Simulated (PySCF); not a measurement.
Isomers of C5H4O2, one GFN2-xTB conformer each. Single-point energies are computed at PBE0/pcSseg-1 (PySCF, gas phase, no added dispersion term), electronic only.

```tsv
SMILES	GFN2-xTB relative energy (kJ/mol)
O=Cc1ccoc1	4.1
O=Cc1ccco1	0.0
```

Conformers: `[O:1]=[CH:2][c:3]1[cH:4][cH:5][o:6][cH:7]1` with O1–C2–C3–C4 180°; `[O:1]=[CH:2][c:3]1[cH:4][cH:5][cH:6][o:7]1` with O1–C2–C3–C4 0°.

Q: What does PBE0/pcSseg-1 give for the same structures?

A: 
```csv
SMILES,PBE0/pcSseg-1 E (Eh),PBE0/pcSseg-1 (kJ/mol),GFN2-xTB (kJ/mol),point group
O=Cc1ccco1,-342.92862,0.0,0.0,Cs
O=Cc1ccoc1,-342.92555,8.1,4.1,Cs
```

Both levels put the same isomer lowest. Neighbours about 10 kJ/mol apart or less (O=Cc1ccco1 and O=Cc1ccoc1) can change places with a better method, another conformer or zero-point energy.

Q: Which frontier levels, dipoles and rotational constants go with these structures?

A: 
```json
{"SMILES": "O=Cc1ccco1", "HOMO (eV, PBE0/pcSseg-1)": "-7.29", "LUMO (eV)": "-1.84", "dipole (D)": "3.70", "A, B, C (MHz)": "8280, 2063, 1651"}
{"SMILES": "O=Cc1ccoc1", "HOMO (eV, PBE0/pcSseg-1)": "-7.28", "LUMO (eV)": "-1.55", "dipole (D)": "3.17", "A, B, C (MHz)": "8313, 2000, 1612"}
```

Q: As an exercise, what shares would exp(−E/RT) give at 2000 K from these electronic energies alone (no entropy, no degeneracies)?

A: RT = 16.629 kJ/mol: O=Cc1ccco1 61.9 %, O=Cc1ccoc1 38.1 %.

Timing: of two timed runs behind this (PBE0/pcSseg-1 NMR shielding; inputs of 11 atoms), the shorter needed 9 s of wall time and the longer 10 s, on one thread (processor not recorded).
